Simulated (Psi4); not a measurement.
CH7Si2, charge +1, singlet, geometry from GFN2-xTB (a state made from the parent by changing its charge). Base run: Psi4 1.11 with MP2/def2-SV(P).

Psi4 was given this input:
```
memory 2 GB

molecule mol {
1 1
  Si    1.622800    0.326181   -0.176232
  C     0.090409   -0.652429   -0.483989
  Si   -1.586038   -0.010797    0.389954
  H     2.511824    0.059703    0.946613
  H     2.004163    1.466403   -0.998794
  H    -0.132606   -0.691937   -1.553847
  H     0.220634   -1.685346   -0.149059
  H    -2.602477   -0.974977   -0.008188
  H    -1.782920    1.334345   -0.141180
  H    -1.275745   -0.008982    1.816285
}

set basis def2-sv(p)
set reference rhf

energy('mp2')
print_variables()
```

Variants of this job, named by their change:

```
change             ΔE vs base (mEh)  MP2 correlation (Eh)  basis functions  core-seconds (rough)
-----------------  ----------------  --------------------  ---------------  --------------------
base                          0.000              -0.29293               64                     4
method = cepa(1)         (withheld)              -0.29330               64                    10
method = qcisd(t)        (withheld)              -0.29330               64                    30
method = cisd            (withheld)              -0.29330               64                    10
method = mp2.5              -18.280              -0.29293               64                     5
puream = off                -29.096              -0.30827               67                     4
method = lccd               -52.949              -0.29330               64                    10
cc_type = df                  0.000              -0.29293               64                     4
method = omp2                -4.807              -0.29293               64                     7
method = mp4                -53.926              -0.29330               64                    20
```

Task: Fill in the missing entries.

Result: 
- method = cepa(1), ΔE vs base (mEh): -51.630
- method = qcisd(t), ΔE vs base (mEh): -58.559
- method = cisd, ΔE vs base (mEh): -9.821
